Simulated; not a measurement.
Neutral radon, configuration [Hg] 6p5 7p1 (not the ground configuration).

Calculated with a radial shooting solver on a logarithmic mesh with Libxc functionals: Dirac Kohn-Sham, LDA (Slater exchange, Perdew-Wang correlation), spin-unpolarised, spherical densities, finite nucleus; open shells fill j = l - 1/2 first; Fermi nuclear charge, rms radius 5.6915 fm.

Energy parts (hartree):
total: -23599.3979
kinetic: 27946.6016
electron-nucleus: -60112.4697
Hartree: 8978.1205
exchange-correlation: -411.6504

Orbitals (lengths in bohr, moments of r in powers of bohr; r(90%) holds 90 % of the orbital's charge):
| orbital | occ. | eigenvalue (hartree) | <r> | <r^4> | r(90%) |
|---|---|---|---|---|---|
| 1s1/2 | 2 | -3611.928 | 0.01506 | 2.793e-07 | 0.0277 |
| 2s1/2 | 2 | -657.3528 | 0.06257 | 0.00003916 | 0.0985 |
| 2p1/2 | 2 | -633.0243 | 0.05104 | 0.00002277 | 0.0858 |
| 2p3/2 | 4 | -532.0535 | 0.06046 | 0.00003894 | 0.0982 |
| 3s1/2 | 2 | -161.3183 | 0.1627 | 0.001404 | 0.240 |
| 3p1/2 | 2 | -150.1656 | 0.1533 | 0.001203 | 0.231 |
| 3p3/2 | 4 | -127.3337 | 0.1704 | 0.001782 | 0.255 |
| 3d3/2 | 4 | -109.0166 | 0.1475 | 0.001150 | 0.229 |
| 3d5/2 | 6 | -104.2318 | 0.1527 | 0.001291 | 0.236 |
| 4s1/2 | 2 | -38.55820 | 0.3568 | 0.02979 | 0.512 |
| 4p1/2 | 2 | -33.62727 | 0.3564 | 0.03089 | 0.517 |
| 4p3/2 | 4 | -27.87869 | 0.3919 | 0.04470 | 0.567 |
| 4d3/2 | 4 | -19.84416 | 0.3926 | 0.04940 | 0.584 |
| 4d5/2 | 6 | -18.77277 | 0.4036 | 0.05496 | 0.599 |
| 4f5/2 | 6 | -8.27272 | 0.4044 | 0.07016 | 0.635 |
| 4f7/2 | 8 | -8.01377 | 0.4102 | 0.07412 | 0.644 |
| 5s1/2 | 2 | -7.56473 | 0.7692 | 0.6235 | 1.09 |
| 5p1/2 | 2 | -5.76932 | 0.8107 | 0.7949 | 1.16 |
| 5p3/2 | 4 | -4.55801 | 0.8956 | 1.188 | 1.28 |
| 5d3/2 | 4 | -1.97887 | 1.057 | 2.602 | 1.56 |
| 5d5/2 | 6 | -1.81530 | 1.092 | 2.981 | 1.62 |
| 6s1/2 | 2 | -0.98094 | 1.840 | 21.47 | 2.65 |
| 6p1/2 | 2 | -0.55013 | 2.157 | 43.60 | 3.16 |
| 6p3/2 | 3 | -0.40433 | 2.462 | 75.57 | 3.63 |
| 7p1/2 | 1 | -0.04920 | 7.541 | 6495 | 11.2 |
| 7p3/2 | 0 | -0.04068 | 8.369 | 9498 | 12.2 |

The highest occupied level is 7p1/2 at -1.339 eV. The electron density at the nucleus is 3.744e+06 e/bohr^3. The density falls to 0.001 e/bohr^3 at r = 4.54 bohr.

The calculation behind this needed 0.2 s of wall time on one thread (processor not recorded).
